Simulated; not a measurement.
Reaction (formal hydrolysis of a W–O bond): `C[O][W]([NH2])(=[O])=[O]` + H₂O → `[NH2][W](=[O])(=[O])[OH]` + CH₃OH

Program: an electronic-structure code. Geometries: PBE0-D4/def2-TZVP. ΔE: electronic, gas phase. CBS: MP2 limit from def2 TZ/QZ plus the TZ coupled-cluster correction, frozen cores. This one scheme is used for every species. Functionals use def2-TZVPP. B3LYP here is the variant with VWN-RPA as its local correlation; programs differ in this. def2 core potentials past Kr. For W outer-core shells are correlated without core-valence functions, which leaves a few kJ/mol of doubt a bond. Each species was taken in one conformer, which may not be the lowest.

Is it downhill or uphill in electronic energy at CCSD(T)/CBS, and by how much? (An estimate is asked.)

Computed: Uphill: ΔE = +11.9 kJ/mol.

What do these levels give: revPBE-D4, B3LYP-D4, B3LYP, HF/def2-TZVPP, MP2/def2-TZVPP, MP2/CBS(def2)? (Estimate.)

The calculation gave: revPBE-D4 9.5, B3LYP-D4 11.1, B3LYP 6.1, HF/def2-TZVPP 5.6, MP2/def2-TZVPP 14.4, MP2/CBS(def2) 14.3 kJ/mol.

Largest T1 diagnostic among the species: 0.022, so the coupled-cluster value is less sure than usual.

The D4 term adds +5.0 kJ/mol with B3LYP and +3.0 kJ/mol with PBE0; it sums over pairs of atoms, weighted by their polarisabilities, and B3LYP, whose exchange is more repulsive, gets the larger term. Leaving LDA and LC-ωPBE aside and taking each functional with its dispersion term where it has one, the values, not all of them listed here, spread over 4.8 kJ/mol, from ωB97M-V to BLYP-D4. In def2-TZVPP, CCSD(T) changes the Hartree–Fock value by +6.3 kJ/mol (the triples alone add +1.7 kJ/mol) and MP2 changes it by +8.7 kJ/mol.

Wall times of runs on species here (3 to 11 atoms): revPBE-D4/def2-TZVPP single point (4 runs), 0.2 to 1.9 s each; PBE-D4/def2-TZVPP single point (4 runs), 0.25 to 2.3 s each; wB97M-V/def2-TZVPP single point (4 runs), 0.55 to 10 s each; CCSD(T)/def2-TZVPP single point (4 runs), 0.3 s to 4.2 min each. They ran on 2 to 4 threads of Arm Neoverse V2 or Intel Xeon 6975P-C (where recorded). Some hosts were shared, so the times are rough. The program was a development build.
